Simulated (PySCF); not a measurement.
## Correlation energy of Kr¹¹⁺ (krypton, charge +11)

[Ar] 3d7, high-spin 4F determinant. Computed with PySCF 2.14 in an uncontracted even-tempered set (20 s from 0.59 bohr⁻², ratio 2.5; 13 p from 0.76 bohr⁻², ratio 2.5; 9 d from 0.76 bohr⁻², ratio 2.5; 4 f from 4.8 bohr⁻², ratio 2.7; 4 g from 7.3 bohr⁻², ratio 2.7), with scalar relativity by spin-free X2C-1e. Frozen: [Ne]; 15 electrons correlated; the 40 highest virtual orbitals of each spin left out.

```
  level  correlation energy (mhartree)
   CCSD                        -586.75
    (T)                          -3.11
CCSD(T)                        -589.86
```

Diagnostics: T1 = 0.00092, D1 = 0.0021, largest double amplitude 0.013.

Cost of the coupled-cluster step: 190 s of wall time on 2 threads of Neoverse-V2 (shared host), for 15 correlated electrons.

Iterations:

```
CC2 = 0
CCSD nocc = (np.int64(9), np.int64(6)), nmo = (123, 123)
frozen orbitals [[0, 1, 2, 3, 4, 128, 129, 130, 131, 132, 133, 134, 135, 136, 137, 138, 139, 140, 141, 142, 143, 144, 145, 146, 147, 148, 149, 150, 151, 152, 153, 154, 155, 156, 157, 158, 159, 160, 161, 162, 163, 164, 165, 166, 167], [0, 1, 2, 3, 4, 128, 129, 130, 131, 132, 133, 134, 135, 136, 137, 138, 139, 140, 141, 142, 143, 144, 145, 146, 147, 148, 149, 150, 151, 152, 153, 154, 155, 156, 157, 158, 159, 160, 161, 162, 163, 164, 165, 166, 167]]
max_cycle = 100
direct = 0
conv_tol = 1e-08
conv_tol_normt = 1e-06
diis_space = 8
diis_start_cycle = 0
Init t2, MP2 energy = -0.58954070741273
Init E_corr(UCCSD) = -0.589540707435359
cycle = 1  E_corr(UCCSD) = -0.584199580330125  dE = 0.00534112711  norm(t1,t2) = 0.00961081
cycle = 2  E_corr(UCCSD) = -0.586655639325139  dE = -0.002456059  norm(t1,t2) = 0.00142824
cycle = 3  E_corr(UCCSD) = -0.586719896110827  dE = -6.42567857e-05  norm(t1,t2) = 0.000341104
cycle = 4  E_corr(UCCSD) = -0.586756968807078  dE = -3.70726963e-05  norm(t1,t2) = 5.56806e-05
cycle = 5  E_corr(UCCSD) = -0.586751474964448  dE = 5.49384263e-06  norm(t1,t2) = 8.5406e-06
cycle = 6  E_corr(UCCSD) = -0.586751616822489  dE = -1.4185804e-07  norm(t1,t2) = 8.98312e-07
cycle = 7  E_corr(UCCSD) = -0.586751656143993  dE = -3.93215042e-08  norm(t1,t2) = 1.00537e-07
cycle = 8  E_corr(UCCSD) = -0.586751653211559  dE = 2.93243385e-09  norm(t1,t2) = 1.77261e-08
UCCSD converged
E(UCCSD) = -2741.095150469912  E_corr = -0.586751653211559
UCCSD(T) correction = -0.00311144307236573
```
